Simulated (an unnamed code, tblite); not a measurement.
Cost and result up the ladder for Cu(C2H4)Cl (C₂H₄ClCu) (8 atoms). Total charge 0; singlet. Geometry: PBE-D4/def2-SVP.

```
atom   x (Å)   y (Å)   z (Å)
 Cu1  -0.738   0.745   0.638
  C2   0.327  -0.906   0.130
  C3   0.489   0.081  -0.835
  H4   1.072  -1.051   0.931
  H5  -0.409  -1.718  -0.002
  H6  -0.113   0.080  -1.760
  H7   1.368   0.748  -0.828
 Cl8  -1.997   2.021   1.727
```

The unnamed code on 4 threads of Arm Neoverse V2 on a shared host; xTB runs through tblite. Times are rough, summed over both states, and most runs start from the orbitals of an earlier one. PBE0-D4/def2-TZVP serves as the yardstick here, not as an exact answer. The other state is a doublet.

The xTB rows come from tblite.

Raw xTB energies of ions are shifted by several eV.

```
              level  functions  wall time  vertical IE (eV)  difference from PBE0-D4/def2-TZVP (eV)
           GFN1-xTB         34          -             14.38                                    4.86
           GFN2-xTB         30          -             13.72                                    4.20
   PBE-D4/def2-TZVP        168      4.9 s              9.41                                   -0.11
r2SCAN-D4/def2-TZVP        168       11 s              9.44                                   -0.07
  PBE0-D4/def2-TZVP        168       12 s              9.52                                    0.00
```
